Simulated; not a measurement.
Reactions of CH8GeOSi (`O[CH2][GeH2][SiH3]`).

Computed with an electronic-structure code on PBE0-D4/def2-TZVP structures; ΔE is electronic, products minus reactants. CBS: MP2 limit from def2 TZ/QZ plus the TZ coupled-cluster correction, frozen cores. This one scheme is used for every species, atoms too. DFT in def2-TZVPP. Open shells (•) are unrestricted, without spin–orbit coupling. Spin–orbit coupling would lower the free atoms: a little for C, O, Si; clearly for Ge. def2 core potentials past Kr. For Ga, Ge, Sn, Y outer-core shells are correlated without core-valence functions, so the limit isn't a true one: a few kJ/mol of doubt a bond, and 10 to 20 or more in all where bonds break to atoms. Scalar relativity is left out up to krypton. One conformer a species, not always the lowest.

| reaction | CCSD(T)/CBS(def2) (eV) |
| --- | --- |
| `O[CH2][GeH2][SiH3]` → C• + Ge• + 8 H• + O• + Si• | 39.33 |
| `O[CH2][GeH2][SiH3]` + `C#[C][SnH2][Cl]` → `C#[C][GeH2][SiH3]` + `O[CH2][SnH2][Cl]` | -0.02 |
| `O[CH2][GeH2][SiH3]` → `[OH][GeH2][CH2][SiH3]` | ? |
| `O[CH2][GeH2][SiH3]` + `C[N](C)[Y]([OH])[OH]` → `C[N](C)[Y]([OH])[O][SiH3]` + `O[CH2][GeH3]` | -1.01 |
| `O[CH2][GeH2][SiH3]` + `[GaH3]` → `[SiH3][GeH2][GaH2]` + CH₃OH | ? |
| `O[CH2][GeH2][SiH3]` + `N=CO` → `[OH][GeH2][SiH3]` + `N=CCO` | -0.49 |
| `O[CH2][GeH2][SiH3]` → `[CH2]` (triplet) + `[OH][GeH2][SiH3]` | 3.50 |
| `O[CH2][GeH2][SiH3]` + `[OH][Al]([Cl])[Cl]` → `[SiH3][O][Al]([Cl])[Cl]` + `O[CH2][GeH3]` | -0.94 |
| `O[CH2][GeH2][SiH3]` + `C#CO` → `C#C[O][GeH2][SiH3]` + CH₃OH | ? |
| `O[CH2][GeH2][SiH3]` → `CO[SiH2][GeH3]` | -1.12 |

(1) Fill in the missing values. (Estimate.)

Largest T1 diagnostic: 0.014, for `N=CO`.

## Answers

(1) The program gave: `O[CH2][GeH2][SiH3]` → `[OH][GeH2][CH2][SiH3]`: -1.33 eV; `O[CH2][GeH2][SiH3]` + `[GaH3]` → `[SiH3][GeH2][GaH2]` + CH₃OH: -0.80 eV; `O[CH2][GeH2][SiH3]` + `C#CO` → `C#C[O][GeH2][SiH3]` + CH₃OH: -0.68 eV.

Wall times of runs on species here (3 to 17 atoms): PBE0-D4/def2-TZVPP single point (20 runs), 0.45 to 8.5 s each on 2 to 4 threads, plus one NVIDIA H100 GPU for 2 of the runs; PBE0-D4/def2-TZVP vibrational analysis (14 runs), 1.9 s to 4 min each on 2 to 4 threads, plus one NVIDIA H100 GPU for 3 of the runs. They ran on various AMD EPYC and Arm Neoverse processors (where recorded). Some hosts and some GPUs were shared, so the times are rough. The program was a development build.
